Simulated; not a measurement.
Cost and result up the ladder for TiCp2Me(OMe) (C12H16OTi) (30 atoms). Total charge 0; singlet. Geometry: r2SCAN-D4/def2-SVP.

Cartesian coordinates in Å:
```
Ti -0.035 -0.105 0.057
C -0.933 -0.246 -2.168
C 0.269 0.491 -2.260
C 0.093 1.708 -1.546
C -1.215 1.718 -1.013
C -1.848 0.503 -1.374
H -1.124 -1.220 -2.618
H 1.172 0.185 -2.787
H 0.853 2.476 -1.399
H -1.645 2.491 -0.376
H -2.867 0.217 -1.117
C 0.076 -1.617 1.931
C 0.617 -2.314 0.824
C -0.420 -2.510 -0.124
C -1.602 -1.927 0.400
C -1.293 -1.369 1.667
H 0.634 -1.255 2.794
H 1.647 -2.651 0.719
H -0.318 -3.015 -1.085
H -2.578 -1.916 -0.084
H -1.976 -0.808 2.306
C 2.113 -0.197 -0.218
H 2.561 -0.417 0.765
H 2.468 0.795 -0.544
H 2.472 -0.946 -0.943
O 0.175 1.124 1.386
C 0.582 2.419 1.642
H 1.687 2.497 1.605
H 0.258 2.740 2.651
H 0.176 3.150 0.911
```

The program on 2 threads of AMD EPYC 7R13 on a shared host and a share (18 GiB) of an NVIDIA H100 80GB HBM3. Times are rough, and most runs start from the orbitals of an earlier one. No level here is sound enough to serve as a yardstick. Binding counts from free atoms at the same level (Ti triplet, C triplet, H doublet, O triplet; other spins of the atoms weren't run), without zero-point energy or a counterpoise term.

The 6-31G sets use Cartesian d functions. B3LYP takes the VWN-RPA correlation. Correlated methods freeze 18 core orbitals; core or outer-core shells of Ti are correlated, in sets that lack core-valence functions. Single mean-field runs in def2-TZVP are fitted with def2-universal-jkfit.

Run but left out: HF/6-31G, HF/def2-TZVP, PBE-QIDH/def2-TZVP (restricted singlet, unstable in another Hartree–Fock run and untested here); CCSD(T)/def2-SVP (restricted singlet, unstable towards broken spin symmetry).

Correlated methods converge slowly with the basis.

```json
{"level": "PBE0-D4/def2-TZVP", "functions": "544", "wall time": "6 s"}
{"level": "PBE0-D4/def2-SVP", "functions": "293", "wall time": "7 s"}
{"level": "PBE-D4/def2-SVP", "functions": "293", "wall time": "8 s"}
{"level": "B3LYP-D4/6-31G", "functions": "178", "wall time": "9 s"}
{"level": "MP2/def2-TZVP", "functions": "544", "wall time": "11 s"}
{"level": "B97M-V/def2-TZVP", "functions": "544", "wall time": "14 s"}
```

Estimate what each level gives for the binding energy per atom (eV).


| level | binding energy per atom (eV) | remarks |
| --- | --- | --- |
| PBE0-D4/def2-TZVP | 4.71 | restricted SCF unstable in HF |
| PBE0-D4/def2-SVP | 4.78 | restricted SCF unstable in HF |
| PBE-D4/def2-SVP | 4.89 | restricted SCF unstable in HF |
| B3LYP-D4/6-31G | 4.57 | restricted SCF unstable in HF |
| MP2/def2-TZVP | 4.66 | restricted SCF unstable in HF |
| B97M-V/def2-TZVP | 4.68 | restricted SCF unstable in HF |
